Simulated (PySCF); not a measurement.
# Rg¹⁰¹⁺ (roentgenium, charge +101): Hartree-Fock from Schrödinger to Dirac-Coulomb-Breit

Occupied: 1s1/2, 2s1/2, 2p1/2, 2p3/2. Hartree-Fock calculated with PySCF 2.14 in an even-tempered Gaussian basis (15 s from 38 bohr⁻², ratio 2.7; 14 p from 46 bohr⁻², ratio 2.7), Gaussian nucleus throughout. NR is non-relativistic, sf-X2C the spin-free one-electron X2C Hamiltonian, X2C adds the bare one-electron spin-orbit term, X2C-SNSO screens it by Boettger's factors, DC is four-component Dirac-Coulomb, and the Gaunt and Breit terms are added at first order (total energies over the DC spinors, levels after relaxing the spinors in that mean field). QED terms are absent. Levels marked empty are virtual spinors of this ion.

```tsv
Hamiltonian	E (hartree)
NR	-23680.3969
sf-X2C	-28501.7335
X2C	-28776.8587
X2C-SNSO	-28764.4010
DC	-28797.8452
DC+Gaunt	-28739.2707
DC+Breit	-28743.8002
```

```tsv
level (eV)	NR	sf-X2C	X2C	X2C-SNSO	DC	DC+Gaunt	DC+Breit
1s1/2	-160441.7	-199916.6	-199688.9	-199699.3	-200125.3	-199156.4	-199212.9
2s1/2	-37669.9	-49714.1	-49654.9	-49657.5	-49743.0	-49615.3	-49626.6
2p1/2	-37085.6	-40575.9	-49003.4	-48761.6	-48875.2	-48656.1	-48671.5
2p3/2	-37085.6	-40575.9	-38182.8	-38221.2	-38261.9	-38151.8	-38168.4
3s1/2 (empty)	-16044.8	-19905.5	-19894.3	-19894.8	-19915.5	-19880.6	-19885.3
3p1/2 (empty)	-15860.0	-17326.2	-19647.6	-19583.7	-19614.3	-19558.1	-19564.1
3p3/2 (empty)	-15860.0	-17326.2	-16630.8	-16642.0	-16651.2	-16621.8	-16627.8
```

How large are the two-electron picture-change error of X2C and the Breit correction in the total energy?

X2C-1e lies 20.9864 hartree above Dirac-Coulomb; Gaunt adds 58.5745 and the full Breit term 54.0450 hartree.

```json
{"interval (eV)": "2p3/2 − 2p1/2", "X2C": "10820", "X2C-SNSO": "10540", "DC": "10610", "DC+Gaunt": "10500", "DC+Breit": "10500"}
{"interval (eV)": "3p3/2 − 3p1/2", "X2C": "3017", "X2C-SNSO": "2942", "DC": "2963", "DC+Gaunt": "2936", "DC+Breit": "2936"}
```

Weight of the small component: 1s1/2 0.201, 2s1/2 0.0505, 2p1/2 0.0509, 2p3/2 0.0392, 3s1/2 0.0199, 3p1/2 0.0199, 3p3/2 0.0168.

The whole ladder took 77 s of wall time on 1 thread of Neoverse-V1 (shared host), launched as `OMP_NUM_THREADS=1 python relrun3.py TASK.json OUT` (a driver that calls PySCF for each Hamiltonian).
